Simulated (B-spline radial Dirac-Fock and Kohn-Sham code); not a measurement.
## Characteristic X-ray lines: Fm⁶³⁺

System: the Fm⁶³⁺ ion in the configuration [Kr] 4d1.

Calculated with a radial B-spline solver, using Dirac-Fock (average of configuration) total-energy differences with a finite nucleus, the Breit interaction including its frequency dependence, and self-energy and vacuum-polarisation corrections. A line energy is the difference of two single-hole energies; the list is a selection of electric-dipole transitions between resolved j subshells. The model has no electron correlation.

```
        line  energy (eV)  wavelength (Å)
 Kβ2' (K-N3)     141293.3        0.087750
Kβ2'' (K-N2)     140813.3        0.088049
  Kβ1 (K-M3)     136721.2        0.090684
  Kβ3 (K-M2)     135299.3        0.091637
  Kα1 (K-L3)     121076.4         0.10240
  Kα2 (K-L2)     115290.4         0.10754
 Lγ3 (L1-N3)      26937.5         0.46027
 Lγ2 (L1-N2)      26457.5         0.46862
 Lγ5 (L2-N1)      25324.4         0.48958
 Lβ3 (L1-M3)      22365.4         0.55436
 Lβ1 (L2-M4)      22047.7         0.56235
 Lβ4 (L1-M2)      20943.5         0.59199
```
